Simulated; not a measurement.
Mg, 12 electrons, occupied as [Ne] 3s2. Method: Dirac Kohn-Sham, LDA (Slater exchange, Perdew-Wang correlation), spin-unpolarised, spherical densities, finite nucleus; Fermi nuclear charge, rms radius 3.057 fm; computed with a radial shooting solver on a logarithmic mesh with Libxc functionals.

Normalised radial functions P(r) = r R(r) (large component), r in bohr:

| r | 1s1/2 | 2p1/2 | 3s1/2 |
|---|---|---|---|
| 0.01647 | 1.0877 | 0.0136 | 0.0625 |
| 0.02399 | 1.4461 | 0.0273 | 0.0827 |
| 0.03494 | 1.8462 | 0.0539 | 0.1042 |
| 0.05049 | 2.2160 | 0.1023 | 0.1217 |
| 0.07353 | 2.4577 | 0.1898 | 0.1258 |
| 0.1071 | 2.4178 | 0.3340 | 0.1011 |
| 0.156 | 2.0034 | 0.5461 | 0.0330 |
| 0.2254 | 1.3159 | 0.8028 | -0.0759 |
| 0.3282 | 0.6079 | 1.0454 | -0.1955 |
| 0.478 | 0.1718 | 1.1503 | -0.2483 |
| 0.6907 | 0.0254 | 1.0320 | -0.1606 |
| 1.006 | 0.0014 | 0.7182 | 0.0793 |
| 1.465 | 0.0000 | 0.3619 | 0.3761 |
| 2.134 | 0.0000 | 0.1191 | 0.5750 |
| 3.083 | 0.0000 | 0.0227 | 0.5630 |
| 4.49 | 0.0000 | 0.0018 | 0.3615 |
| 6.54 | 0.0000 | 0.0000 | 0.1383 |
| 9.449 | 0.0000 | 0.0000 | 0.0280 |

1s1/2: eigenvalue -1253.4 eV, 0 radial nodes, <r> = 0.131 bohr, 90 % of the charge inside 0.234 bohr. 2p1/2: eigenvalue -46.913 eV, 0 radial nodes, <r> = 0.689 bohr, 90 % of the charge inside 1.18 bohr. 3s1/2: eigenvalue -4.782 eV, 2 radial nodes at r = 0.177, 0.905 bohr, <r> = 3.13 bohr, 90 % of the charge inside 4.86 bohr.

Time and hardware: the run behind this needed 0.06 s of wall time on one thread (processor not recorded).
